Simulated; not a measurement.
Isomers of C2H5BBrCl, relaxed with PBE0-D4/def2-TZVP; electronic energies, one conformer each and not always the lowest. Functionals use def2-TZVPP; CBS adds triple-zeta CCSD(T) − MP2 to the MP2 limit of def2-TZVPP and def2-QZVPP.

Outer-core shells of Br are correlated without core-valence functions. Scalar relativity is left out up to krypton. Spin–orbit coupling is left out.

(1) Order them by energy at frozen-core CCSD(T)/CBS, lowest first. (Estimate.)
A. `CCB(Cl)Br`
B. `CBC(Cl)Br`
C. `CB(Cl)CBr`
D. `BCC(Cl)Br`

(2) How do PBE-D4, B3LYP, B3LYP-D4, PBE0-D4 place them (kcal/mol, against `CCB(Cl)Br`)? (Estimate.)

Results:

(1) A (0.0 kcal/mol), C (18.6 kcal/mol), B (57.7 kcal/mol), D (71.4 kcal/mol).

(2) The program gave:
```
     isomer  PBE-D4  B3LYP  B3LYP-D4  PBE0-D4
`BCC(Cl)Br`    71.4   70.7      70.4     72.7
`CBC(Cl)Br`    54.7   56.5      55.9     57.2
`CB(Cl)CBr`    18.0   17.5      17.3     18.6
```

B3LYP here is the variant with VWN-RPA as its local correlation; programs differ in this.

Wall times of runs on species here (10 atoms): PBE-D4/def2-TZVPP single point (4 runs), 2.9 to 3.2 s each; CCSD(T)/def2-TZVPP single point (4 runs), 3.6 to 4.7 min each. They ran on 4 threads of Arm Neoverse V1 (where recorded). Some hosts were shared, and the program was a development build.
